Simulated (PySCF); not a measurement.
This PySCF input asks for the NMR shieldings of `InChI=1S/C7H11PS/c1-5(2)7-8-6(3)4-9-7/h4-5H,1-3H3`; the geometry comes from GFN2-xTB.

```python
import basis_set_exchange as bse
import numpy as np
from pyscf import gto, dft
from pyscf.prop import nmr

atoms = """
C     3.695772    0.463130   -0.677870
C     2.259533    0.081197   -0.494240
C     1.815417   -1.185148   -0.658984
S     0.143254   -1.486900   -0.418503
C    -0.250252    0.152373   -0.032253
C    -1.673711    0.495495    0.288816
C    -2.144513   -0.265426    1.529772
C    -2.581120    0.201503   -0.907215
P     1.027719    1.290426   -0.041858
H     4.292057   -0.404798   -0.950833
H     4.095562    0.888424    0.241885
H     3.790323    1.214828   -1.460625
H     2.425261   -2.028957   -0.930712
H    -1.707885    1.571417    0.501158
H    -3.151854    0.040949    1.801319
H    -2.145331   -1.336611    1.337122
H    -1.482667   -0.065806    2.370101
H    -2.227323    0.730350   -1.789958
H    -2.586097   -0.865307   -1.122412
H    -3.599292    0.519538   -0.696230
"""
names = dict.fromkeys(["C", "S", "P", "H"], "pcSseg-1")
basis = {el: gto.basis.parse(bse.get_basis(n, elements=[el], fmt="nwchem")) for el, n in names.items()}
mol = gto.M(atom=atoms, basis=basis, charge=0, verbose=0)
mf = dft.RKS(mol, xc="PBE0")
mf.grids.level = 2
mf.grids.alignment = dft.numint.BLKSIZE   # the property module wants whole blocks of grid points
mf.conv_tol = 1e-9
mf.kernel()

calc = nmr.RKS(mf)   # GIAO
C = mf.mo_coeff
Co = C[:, mf.mo_occ > 0]
resp = mf.gen_response(singlet=True, hermi=2)
def vind(x):   # induced exchange potential for any number of trial vectors
    d = np.einsum("pi,xij,qj->xpq", C, 2 * x.reshape(-1, C.shape[1], Co.shape[1]), Co, optimize=True)
    return np.einsum("xpq,pi,qj->xij", resp(d - d.transpose(0, 2, 1)), C, Co, optimize=True).ravel()
mo1, _ = nmr.rhf.solve_mo1(calc, with_cphf=vind)
sigma = calc.kernel(mo1)
for i, s in enumerate(sigma):   # ppm
    print("%2d %-2s %9.2f" % (i, mol.atom_pure_symbol(i), np.trace(s) / 3))
```

Question: What are the results?

Answer: 
```
 0 C     165.20
 1 C      22.36
 2 C      49.04
 3 S     206.32
 4 C     -27.56
 5 C     148.31
 6 C     155.20
 7 C     155.21
 8 P     102.88
 9 H      29.24
10 H      28.83
11 H      28.83
12 H      24.18
13 H      28.09
14 H      30.26
15 H      30.37
16 H      30.18
17 H      30.17
18 H      30.37
19 H      30.26
```

These numbers come from an equivalent density-fitted implementation of the same equations, which agrees with the script to about 0.01 ppm for H and up to a few tenths of a ppm for heavy atoms, so last digits may differ.

Question: Turn these shieldings into chemical shifts. Shifts are taken against calculated references (same method and geometry level): ¹³C (σ = 186.93 ppm) and ¹H (σ = 31.72 ppm) against TMS; ³³S (σ = 503.73 ppm) against CS2; H3PO4 for ³¹P (σ = 318.38 ppm).

Answer: Averaging equivalent atoms: C 4: 214.5; C 1: 164.6; C 2: 137.9; C 5: 38.6; C 6/7: 31.7; C 0: 21.7; S 3: 297; P 8: 215.5; H 12: 7.54; H 13: 3.62; H 9/10/11: 2.75; H 14/15/16/17/18/19: 1.45 ppm. Experimental scales use liquid or dissolved standards, which lie at an offset from isolated H3PO4.

Size and cost of the density-fitted run: 222 basis functions, 43 s wall time on 1 thread of an Arm Neoverse V1, shared host; peak memory 1.1 GiB.
